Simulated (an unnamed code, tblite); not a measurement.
Cost and result up the ladder for `CC(=O)SCCCCc1ccc2ccc3cccc4ccc1c2c34` (44 atoms). The state is a singlet with charge 0. Geometry: PBE-D4/def2-SVP.

```xyz
44

C     5.3264   -0.2132    5.3739
C     4.5706   -0.4391    4.0821
O     3.4519   -0.9159    4.0214
S     5.5089    0.0645    2.6280
C     4.2705   -0.3373    1.3473
C     3.2559    0.7843    1.1163
C     2.2102    0.4541    0.0429
C     1.2991   -0.7411    0.3925
C     0.1932   -0.9470   -0.6155
C     0.3608   -1.8950   -1.6422
C    -0.6029   -2.0916   -2.6355
C    -1.7925   -1.3337   -2.6444
C    -2.8044   -1.5071   -3.6514
C    -3.9556   -0.7593   -3.6419
C    -4.1921    0.2270   -2.6218
C    -5.3680    1.0095   -2.5919
C    -5.5718    1.9633   -1.5858
C    -4.6089    2.1587   -0.5877
C    -3.4168    1.4002   -0.5762
C    -2.4081    1.5695    0.4325
C    -1.2553    0.8226    0.4254
C    -0.9983   -0.1653   -0.5914
C    -1.9960   -0.3584   -1.6099
C    -3.1975    0.4201   -1.6023
H     5.4601   -1.1887    5.8842
H     4.7119    0.4239    6.0412
H     6.3141    0.2589    5.2154
H     4.8455   -0.5691    0.4272
H     3.7717   -1.2641    1.6967
H     3.7959    1.7129    0.8342
H     2.7433    0.9971    2.0791
H     2.7096    0.2551   -0.9312
H     1.5775    1.3514   -0.1254
H     1.9050   -1.6689    0.4459
H     0.8855   -0.5955    1.4132
H     1.2816   -2.5000   -1.6559
H    -0.4410   -2.8446   -3.4224
H    -2.6340   -2.2595   -4.4374
H    -4.7218   -0.9025   -4.4197
H    -6.1273    0.8592   -3.3751
H    -6.4951    2.5625   -1.5799
H    -4.7714    2.9084    0.2022
H    -2.5792    2.3158    1.2241
H    -0.5111    0.9781    1.2192
```

The unnamed code on 2 threads of AMD EPYC 7R13 on a shared host and a share (18 GiB) of an NVIDIA H100 80GB HBM3; xTB runs through tblite. Times are rough, summed over both states, and most runs start from the orbitals of an earlier one. PBE0-D4/def2-TZVP serves as the yardstick here, not as an exact answer. The other state is a doublet.

The xTB rows come from tblite. Single mean-field runs in def2-TZVP are fitted with def2-universal-jkfit. HOMO above LUMO, or a gap near zero within one spin, warns that the state may not be the lowest or that an electron is smeared out.

Raw xTB energies of ions are shifted by several eV.

```tsv
level	functions	wall time
GFN2-xTB	121	-
GFN1-xTB	141	-
PBE-D4/def2-TZVP (with forces)	870	21 s
PBE0-D4/def2-TZVP (with forces)	870	21 s
r2SCANh-D4/def2-TZVP	870	32 s
```

**Question.** Estimate what each level gives for the vertical IE (eV).

**Answer.** 
```json
{"level": "GFN2-xTB", "vertical IE (eV)": "11.72", "difference from PBE0-D4/def2-TZVP (eV)": "4.71", "remarks": "–"}
{"level": "GFN1-xTB", "vertical IE (eV)": "12.69", "difference from PBE0-D4/def2-TZVP (eV)": "5.68", "remarks": "–"}
{"level": "PBE-D4/def2-TZVP (with forces)", "vertical IE (eV)": "6.87", "difference from PBE0-D4/def2-TZVP (eV)": "-0.14", "remarks": "gap within one spin near zero (+1 doublet)"}
{"level": "PBE0-D4/def2-TZVP (with forces)", "vertical IE (eV)": "7.01", "difference from PBE0-D4/def2-TZVP (eV)": "0.00", "remarks": "–"}
{"level": "r2SCANh-D4/def2-TZVP", "vertical IE (eV)": "6.93", "difference from PBE0-D4/def2-TZVP (eV)": "-0.08", "remarks": "–"}
```
